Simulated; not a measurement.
The structure below was handed to an optimiser as a first guess. FH5O2Si2 (intended: SMILES O[SiH2][Si@H](O)F), positions of O1 and F5 exchanged.

```xyz
10

O      1.1860    -1.2692     1.5014
Si    -1.0635     0.1049    -0.3420
Si     1.0642    -0.0767     0.3153
O      2.0471    -0.4978    -1.0272
F     -2.0457     0.5246     1.0012
H     -1.7407     1.4303     1.2607
H     -1.1696     1.1457    -1.3755
H     -1.5124    -1.1817    -0.8942
H      1.5134     1.2101     0.8668
H      1.7212    -1.3903    -1.3065
```
Charge 0, spin multiplicity 1.

Level of theory: PBE0/def2-TZVP, restricted.

After 37 energy evaluations the energy has fallen by 140.2 kcal/mol and it rearranges, SMILES O[SiH](O)[SiH2]F. Against the start: No longer counted as bonds: F5–H6 (0.99 → 2.66 Å). Newly counted as bonds: O1–H6 (3.99 → 0.96 Å). The end point (C1): very flat minimum (lowest mode 18 cm⁻¹; its symmetry is not resolved).

Final geometry:
```xyz
10

O      0.7264     0.1249     1.8160
Si    -1.2542     0.2927    -0.7132
Si     0.9326     0.2601     0.1892
O      1.8574    -0.9352    -0.4538
F     -2.2107    -0.2329     0.4833
H     -0.1269    -0.1807     2.1296
H     -1.7277     1.6490    -1.0973
H     -1.4564    -0.6237    -1.8677
H      1.7160     1.4851    -0.0767
H      1.5435    -1.8394    -0.4093
```

Another start of this set ends 0.22 kcal/mol lower at this level (the intended structure, SMILES O[SiH2][Si@H](O)F; C1). Bonds are judged by distance (1.2 times the sum of covalent radii, 1.32 for bridging hydrogen, 1.5 where pieces are held stiffly; atoms across a flat four-ring of two O, N, S or halogen bridges, and doubly bridged s-block atoms, are not joined).
